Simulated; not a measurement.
Values are calculated unless marked as measured or tabulated.
Species: Cf82+. Configuration: [He] 2s2 2p5 3s2 3p4 4p1 (not the ground configuration). Code: a radial shooting solver on a logarithmic mesh with Libxc functionals. Model: Dirac Kohn-Sham, PBEsol, spin-unpolarised, spherical densities, finite nucleus; open shells fill j = l - 1/2 first; Fermi nuclear charge, rms radius 5.84 fm (estimated from 0.836 A^(1/3) + 0.57 fm).

Radial electron density D(r) = 4 pi r^2 rho(r):

| r (bohr) | D(r) (e/bohr) |
|---|---|
| 0.001151 | 38.42 |
| 0.001452 | 50.26 |
| 0.001816 | 64.14 |
| 0.00229 | 80.96 |
| 0.002888 | 99.70 |
| 0.003642 | 119.1 |
| 0.004593 | 136.9 |
| 0.005747 | 150.1 |
| 0.007247 | 156.5 |
| 0.00914 | 154.0 |
| 0.01153 | 143.8 |
| 0.01454 | 131.6 |
| 0.01819 | 126.0 |
| 0.02293 | 132.2 |
| 0.02892 | 146.7 |
| 0.03648 | 152.9 |
| 0.04563 | 135.7 |
| 0.05755 | 98.14 |
| 0.07258 | 67.93 |
| 0.09153 | 62.78 |
| 0.1154 | 63.62 |
| 0.1444 | 47.93 |
| 0.1821 | 24.68 |
| 0.2297 | 11.09 |
| 0.2896 | 4.551 |
| 0.3653 | 1.079 |
| 0.457 | 0.1121 |
| 0.5763 | 0.003371 |

D(r) has 3 maxima, at r = 0.00760, 0.0350, 0.107 bohr, and minima at 0.0183, 0.0859 bohr, inside which lie 2.29, 9.66 electrons.

Timing: the calculation behind this took 0.11 s on one thread (processor not recorded).
